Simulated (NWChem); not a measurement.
```csv
,SMILES,formula,geometry optimised at
A,C1B(N)N=CO1,C2H5BN2O,PBE-D3(BJ)/def2-SVP
B,S[Se]Cl,HSeSCl,PBE-D3(BJ)/def2-SVP
C,C[Si](O)(O)Cl,CH5ClO2Si,PBE0/def2-SVP
D,[Cl][GaH][Br],GaHBrCl,PBE0/def2-SVP
```

Task: Rank by dipole moment, lowest first, as NWChem gives it at TPSS/6-31G*. Flexible species stand in one conformer each, which need not be the lowest.

Result: C (1.19 D), D (1.57 D), B (2.10 D), A (2.49 D)
